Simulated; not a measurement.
Values are calculated unless marked as measured or tabulated.
Species: Db+. Configuration: [Rn] 5f14 6d2 7s2 (the NIST ground configuration). Level of theory: Dirac Kohn-Sham, exchange-only LDA, spin-unpolarised, spherical densities, finite nucleus; open shells fill j = l - 1/2 first; Fermi nuclear charge, rms radius 5.96 fm (estimated from 0.836 A^(1/3) + 0.57 fm) (a radial shooting solver on a logarithmic mesh with Libxc functionals).

X-ray form factor f0, the Fourier transform of the density (f0(0) = 104):

sin(theta)/lambda (1/angstrom)  f0 (electrons)
0.05                                   102.713
0.1                                     99.340
0.15                                    94.858
0.2                                     90.017
0.25                                    85.165
0.3                                     80.442
0.4                                     71.675
0.5                                     64.114
0.6                                     57.816
0.8                                     48.268
1                                       41.447
1.25                                    35.119
1.5                                     30.115
2                                       22.299

Cost: the run behind this took 0.32 s on one thread (processor not recorded).
